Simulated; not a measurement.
The numbers below are computed, except where a source is named.
Species: a nucleus of charge 111.8 with 111 electrons. Configuration: [Rn] 5f14 6d10 7s1. Code: a radial shooting solver on a logarithmic mesh with Libxc functionals. Model: scalar-relativistic Kohn-Sham, LDA (Slater exchange, Perdew-Wang correlation), spin-polarised, spherical densities, point nucleus; open shells are filled with parallel spins first (spin-orbit coupling, left out, can overturn this in heavy ions).

Normalised radial functions P(r) = r R(r), r in bohr:

r            5f up  7s down
0.0004498   0.0000   0.0378
0.0006145   0.0000   0.0440
0.0008328   0.0000   0.0506
0.001138    0.0000   0.0574
0.001554    0.0000   0.0639
0.002106    0.0000   0.0687
0.002878    0.0000   0.0707
0.0039      0.0000   0.0676
0.005328    0.0001   0.0566
0.007279    0.0002   0.0349
0.009865    0.0006   0.0021
0.01348     0.0017  -0.0405
0.01841     0.0048  -0.0813
0.02495     0.0131  -0.0992
0.03409     0.0348  -0.0699
0.04657     0.0858   0.0156
0.06312     0.1876   0.1119
0.08623     0.3672   0.1264
0.1169      0.5942  -0.0040
0.1597      0.7552  -0.1703
0.2181      0.6154  -0.1150
0.2956      0.0511   0.1545
0.4038     -0.7605   0.2321
0.5517     -1.2842  -0.1121
0.7477     -1.2147  -0.3825
1.021      -0.7623  -0.1185
1.396      -0.3264   0.4407
1.891      -0.0973   0.7503
2.584      -0.0178   0.6641
3.502      -0.0019   0.3810
4.784      -0.0001   0.1354
6.536      0.0000   0.0271

5f up: eigenvalue -77.981 eV, 1 radial node at r = 0.302 bohr, <r> = 0.714 bohr, 90 % of the charge inside 1.08 bohr. 7s down (empty): eigenvalue -15.926 eV, 6 radial nodes at r = 0.0100, 0.0444, 0.116, 0.251, 0.509, 1.09 bohr, <r> = 2.37 bohr, 90 % of the charge inside 3.44 bohr.

The run behind this took 0.55 s on one thread (processor not recorded).
